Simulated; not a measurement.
Ionisation ladder of manganese, from Mn I to Mn XIII. Each ion is in the ground configuration listed by NIST, and IE = E(next ion) - E(this ion). Method: scalar-relativistic Kohn-Sham, PBE, spin-polarised, spherical densities, finite nucleus; open shells are filled with parallel spins first; Fermi nuclear charge, rms radius 3.7057 fm; computed with a radial shooting solver on a logarithmic mesh with Libxc functionals.

species  configuration  E (hartree)  IE, Delta-SCF (eV)  -e(HOMO) (eV)     HOMO  <r> HOMO (bohr)  IE, NIST (eV)       kind  error (eV)
Mn I      [Ar] 3d5 4s2  -1158.49541               7.236          4.464  4s down             3.28          7.434       exp.      -0.199
Mn II     [Ar] 3d5 4s1  -1158.22951              16.299         12.617    4s up             2.74         15.640       exp.      +0.659
Mn III        [Ar] 3d5  -1157.63054              34.136         25.875    3d up             1.13          33.67       exp.      +0.468
Mn IV         [Ar] 3d4  -1156.37606              52.363         42.845    3d up             1.03           51.2  semi-emp.      +1.153
Mn V          [Ar] 3d3  -1154.45176              72.837         62.255    3d up            0.961           72.4  semi-emp.      +0.427
Mn VI         [Ar] 3d2  -1151.77506              95.265         83.748    3d up            0.904          95.60       exp.      -0.339
Mn VII        [Ar] 3d1  -1148.27414              119.43         107.08    3d up            0.857         119.20       exp.        +0.2
Mn VIII           [Ar]  -1143.88505              195.83         182.97       3p            0.812          195.5  semi-emp.        +0.3
Mn IX     [Ne] 3s2 3p5  -1136.68829              221.95         208.85  3p down            0.794          221.9  semi-emp.        +0.1
Mn X      [Ne] 3s2 3p4  -1128.53194              248.28         235.14  3p down            0.778          248.6  semi-emp.        -0.3
Mn XI     [Ne] 3s2 3p3  -1119.40793              284.36         270.02    3p up            0.757          286.1  semi-emp.        -1.7
Mn XII    [Ne] 3s2 3p2  -1108.95782              313.36         298.84    3p up            0.742            314  semi-emp.        -1.0
Mn XIII   [Ne] 3s2 3p1  -1097.44222              342.42         327.95    3p up            0.729            344  semi-emp.        -1.2

Reference values: NIST Atomic Spectra Database (exp. = measured, semi-emp. = semi-empirical, theory = theoretical value adopted there). Errors are taken from the NIST values before rounding. The ionisation energy per charge of the ion left behind rises most, in proportion, at Mn VIII ([Ar]), from 17.062 to 24.479 eV. Against the entries that are not theoretical the mean signed error is +0.3 % and the largest +4.2 %. Open shells are spherical and high-spin; term and fine-structure splittings are not resolved.

Timing: 14 timed runs behind this took 0.08 to 2.8 s of wall time each (median 0.1 s), on one thread (processor not recorded).
